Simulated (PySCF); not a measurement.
# Substituent chemical shifts

Parent skeleton `[BH3-:1][N+:2]([CH3:3])([CH3:4])[CH3:5]`; one hydrogen on atom 3 is replaced by X. Hydrogens on one atom are averaged.

- NMR shieldings at PBE0/pcSseg-1/GIAO
- PBE0-D3(BJ)/def2-SVP geometry
- run in PySCF
- gas phase, no relativistic terms, one conformer, one averaged value for each set of equivalent atoms

δ = σ(ref) − σ, references computed at the same level: BF3·OEt2 for $^{11}$B (100.73 ppm); $^{15}$N (265.67 ppm) vs NH3; $^{13}$C (184.41 ppm), $^{1}$H (31.27 ppm) vs TMS.

Question: Give δ (ppm) for X = cPr, CH2NH2, BCl2, CHF2, CH=NMe.

Answer: 
```csv
X,SMILES,B1,N2,C3,C4/C5,H(B1),H(C3),H(C4)/H(C5)
cPr,[BH3-][N+](C)(C)CC1CC1,-10.2,64.3,68.9,49.6,2.11,2.56,2.45
CH2NH2,[BH3-][N+](C)(C)CCN,-9.4,60.3,62.3,50.0,2.12,2.76,2.77
BCl2,[BH3-][N+](C)(C)CB(Cl)Cl,0.5,50.6,65.0,53.8,2.83,2.66,2.67
CHF2,[BH3-][N+](C)(C)CC(F)F,-14.3,58.6,66.1,54.6,2.10,2.40,2.50
CH=NMe,[BH3-][N+](C)(C)C/C=N/C,-13.7,64.1,70.5,53.3,2.15,2.99,2.37
```

Question: Which position responds most, and to which substituents?

Answer: B1: from -14.3 ppm with CHF2 to 0.5 ppm with BCl2.

Experimental scales use liquid or dissolved standards, which lie at an offset from isolated NH3 (liquid NH3: subtract about 20 ppm).

Timing: 5 timed runs behind this (PBE0/pcSseg-1 NMR shielding; inputs of 19 to 24 atoms) took 98 s to 2.5 min of wall time each (median 2 min), on one thread of Intel Xeon at 2.5 GHz. The hosts were shared, so the times are rough.
